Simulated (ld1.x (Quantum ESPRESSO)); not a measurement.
## Building the PAW potential for Er (Z = 68) (PBE, scalar-relativistic).

Er, PAW, made with ld1.x (Quantum ESPRESSO) 7.5 (PBE, scalar-relativistic). Core [Kr] 4d10, reference 4f12 5s2 5p6 5d0 6s2 6p0. Waves: 5s (bound): rcut 1.60, rcutus 1.90 bohr; 6s (bound): rcut 1.60, rcutus 1.90 bohr; 5p (bound): rcut 2.60, rcutus 2.95 bohr; 6p (bound, empty): rcut 2.60, rcutus 2.95 bohr; 5d (bound, empty): rcut 3.15, rcutus 3.65 bohr; 5d channel at 1.5 Ry: rcut 3.15, rcutus 3.65 bohr; 4f (bound): rcut 0.85, rcutus 1.10 bohr; 4f channel at 1.3 Ry: rcut 0.85, rcutus 1.10 bohr. Local part: all-electron potential smoothed inside 0.95 bohr (lloc = -1). Core correction: a·sin(br)/r model core inside 0.55 bohr. Augmentation charge: BESSEL, radius 0.65 bohr.

All-electron outer shells of the reference configuration (PBE, scalar-relativistic, ld1.x):

```tsv
shell	level (eV)	outermost node (bohr)	outermost maximum (bohr)
4p	-314.56	0.27	0.49
4d	-165.35	0.25	0.51
5s	-51.86	0.60	1.11
5p	-26.38	0.65	1.28
6s	-3.83	1.52	3.38
4f	-3.13	–	0.51
6p	-1.13	1.87	4.74
5d	-0.91	0.73	2.10
```

Task: Does the generator finish with these settings?

Result: Yes, a potential is produced and its reference levels are reproduced.

Task: Is the overlap operator S = 1 + Σ q|β⟩⟨β| positive definite (Bessel basis up to 400 Ry)?

Result: No: its lowest eigenvalue is -1.585, in the p channel, so the generalised eigenproblem breaks down once the basis is large enough.

Its largest configuration-test error is -16 meV (4f12 5s2 5p6 5d0 6s1 6p0). Test run stopped at test 3 of 7 (negative rho), 1 before it not solved. Not counted: 4f12 5s2 5p6 5d0 6s0 6p0 (pseudo-atom not self-consistent, printed error +2.4 eV).

The ghost test of this file was not conclusive. Its overlap operator is not positive definite in a basis up to 400 Ry (lowest eigenvalue s -0.19, p -1.58), so the file is unfit for use: the generalised eigenproblem breaks down once the basis is large enough, and its test numbers describe a broken file.

The calculation behind this took 12 s on one thread (processor not recorded).
